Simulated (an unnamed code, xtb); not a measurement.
One start relaxed at several levels (xtb for GFN2-xTB, else the unnamed code in def2-TZVP; the unnamed code runs restricted): F2H4O2Si2 (intended: SMILES O[Si](F)(F)O[SiH3]), positions of F3 and O5 exchanged.

```xyz
10

O     -0.7600     1.8446    -1.7130
Si     0.0429     0.8055    -0.6081
F     -1.0609    -0.4079    -0.0802
F      1.3635     0.0966    -1.3857
O      0.5821     1.7176     0.7066
Si    -0.2000    -1.4137     1.0207
H     -0.0748     2.5106    -1.9731
H      0.9447    -2.0497     0.3490
H     -1.0988    -2.4717     1.5046
H      0.2613    -0.6319     2.1791
```
Charge 0, spin multiplicity 1.

Bonds are judged by distance (1.2 times the sum of covalent radii, 1.32 for bridging hydrogen, 1.5 where pieces are held stiffly; atoms across a flat four-ring of two O, N, S or halogen bridges, and doubly bridged s-block atoms, are not joined).

```csv
level,first stationary point,lowering from it (kcal/mol),final structure,point group,F–Si bonds (Å),O–Si bonds (Å),O–H bonds (Å),lowest mode (cm⁻¹),"rough cost (core-s, shared machine)"
GFN2-xTB,not proven a minimum (small imaginary modes left: 12i cm⁻¹),0.0,"complex of FHO2Si + FH3Si (closest contact Si···F 2.8 Å), F[SiH3].O=[Si](O)F",C1,1.598 to 1.620,1.497 to 1.590,0.958,12i,-
PBE,very flat minimum (lowest mode 12 cm⁻¹; its symmetry is not resolved),0.0,the intended bonds (Si–O–Si bridge restored),C1,1.592 to 1.600,1.619 to 1.663,0.969,12,700
PBE0,very flat minimum (lowest mode 10 cm⁻¹; its symmetry is not resolved),0.0,the intended bonds (Si–O–Si bridge restored),C1,___,___,___,10,1000
```

### Question
Estimate the withheld PBE0 entries.

### Answer

- PBE0, F–Si bonds (Å): 1.573 to 1.580
- PBE0, O–Si bonds (Å): 1.601 to 1.644
- PBE0, O–H bonds (Å): 0.957

GFN2-xTB: Another start of this set ends 37.2 kcal/mol lower at this level (the intended structure, SMILES O[Si](F)(F)O[SiH3]; Cs).
GFN2-xTB: Distances between the pieces and their soft modes are only loosely converged.
PBE: Another start of this set ends 0.30 kcal/mol lower at this level (same bonds; that end against this one: another conformation, H–O–Si–O torsions 180° against 48°; Cs).
PBE0: Another start of this set ends 0.35 kcal/mol lower at this level (same bonds; that end against this one: another conformation, H–O–Si–O torsions 180° against 49°; Cs).
